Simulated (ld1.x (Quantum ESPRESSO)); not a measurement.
## How hard is this K TM semilocal potential?

```json
{"Element": "potassium (K)", "Generator": "ld1.x (Quantum ESPRESSO) 7.5", "Type": "norm-conserving Troullier–Martins (semilocal form)", "Functional": "PBEsol", "Relativity": "scalar-relativistic", "Frozen core": "[Ne] 3s2", "Valence charge": "7", "Reference configuration": "3p6 4s1 4p0", "Partial waves": "4s (bound): rc 3.10 bohr; 3d channel at 0.05 Ry: rc 2.40 bohr; 4f channel at 0.15 Ry: rc 2.02 bohr; 3p (bound): rc 1.95 bohr", "Local potential": "the p channel", "Core correction": "Bessel-smoothed model core inside 1.95 bohr"}
```

The pseudo-atom Hamiltonian at the reference potential is diagonalised in spherical Bessel functions j_l(qr) that vanish at 20 bohr, with q² up to the cutoff. All-electron valence levels (Ry): 4s -0.1691, 3p -1.3816, 4p -0.0584.

How do the lowest levels (Ry) of each channel move with the cutoff, and are there ghosts?

```csv
cutoff (Ry),s #1,d #1,d #2,f #1,p #1,p #2,Σ f·Δε (mRy)
8,-0.1690,0.0213,0.1030,0.0860,-1.0878,-0.0475,1763.0
12,-0.1690,0.0197,0.0984,0.0860,-1.2825,-0.0544,594.8
18,-0.1691,0.0166,0.0899,0.0860,-1.3673,-0.0576,85.9
25,-0.1691,0.0147,0.0851,0.0860,-1.3807,-0.0583,4.9
35,-0.1691,0.0140,0.0836,0.0860,-1.3814,-0.0583,1.0
45,-0.1691,0.0140,0.0835,0.0860,-1.3815,-0.0583,0.4
400,-0.1691,0.0140,0.0835,0.0860,-1.3816,-0.0583,0.0
```

Result: no extra level below or beside the all-electron valence levels (s, d, f, p tested); the semilocal form is local in each channel, so this says nothing of the separable form that plane-wave codes build from it; 10 mRy is reached at 25 Ry and 1 mRy at 35 Ry.

Cost: the calculation behind this took 0.64 s of wall time on one thread (processor not recorded).
